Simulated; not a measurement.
Reaction (formal exchange of groups at a C–Cl bond): `Cl[CH2][AlH][Cl]` + SiH₄ → `[SiH3][CH2][AlH][Cl]` + HCl

Calculated with an electronic-structure code (gas phase, PBE0-D4/def2-TZVP geometries, no zero-point term in ΔE). CCSD(T)/CBS adds triple-zeta CCSD(T) − MP2 to the extrapolated MP2 energy (def2 sets, frozen cores). This one scheme is used for every species. Functionals use def2-TZVPP. B3LYP here is the variant with VWN-RPA as its local correlation; programs differ in this. HSE06 is defined as in plane-wave codes. One conformer a species, not always the lowest. Close contacts that the SMILES don't draw, and that count in the energies: Al···Cl 2.46 Å in `Cl[CH2][AlH][Cl]`.

(1) Is it downhill or uphill in electronic energy at CCSD(T)/CBS, and by how much? (An estimate is asked.)

(2) What do these levels give: PBE-D4, BLYP-D4, PBE0-D4, r2SCANh-D4, HSE06-D4, ωB97X-V, ωB97M-V, B2PLYP, PBE, PBE0, B3LYP, MP2/CBS(def2)? (Estimate.)

Largest T1 diagnostic among the species: 0.011.

Results:

(1) The calculation gave: Downhill: ΔE = -74.9 kJ/mol.

(2) The program gave: PBE-D4 -68.6, BLYP-D4 -65.0, PBE0-D4 -73.6, r2SCANh-D4 -71.5, HSE06-D4 -73.4, ωB97X-V -70.4, ωB97M-V -71.8, B2PLYP -70.6, PBE -66.9, PBE0 -71.9, B3LYP -67.3, MP2/CBS(def2) -78.7 kJ/mol.

From r2SCAN to r2SCAN0 (25 % exact exchange), in def2-TZVPP and without D4, ΔE moves by −3.7 kJ/mol. Leaving LDA and LC-ωPBE aside and taking each functional with its dispersion term where it has one, the values, not all of them listed here, spread over 11.4 kJ/mol, from PBE-QIDH to BLYP-D4. LDA lies −4.2 kJ/mol from PBE without D4. In def2-TZVPP, CCSD(T) changes the Hartree–Fock value by −4.8 kJ/mol (the triples alone add +1.8 kJ/mol) and MP2 changes it by −8.6 kJ/mol.

Wall times of runs on species here (2 to 10 atoms): BLYP-D4/def2-TZVPP single point (4 runs), 0.2 to 5.5 s each; r2SCANh-D4/def2-TZVPP single point (4 runs), 0.6 to 13 s each; wB97M-V/def2-TZVPP single point (4 runs), 0.8 to 27 s each; PBE0-D4/def2-TZVP vibrational analysis (4 runs), 1.5 s to 5.2 min each. They ran on 2 threads of Arm Neoverse V1 or Intel Xeon Platinum 8259CL (where recorded). Some hosts were shared, so the times are rough. The program was a development build.
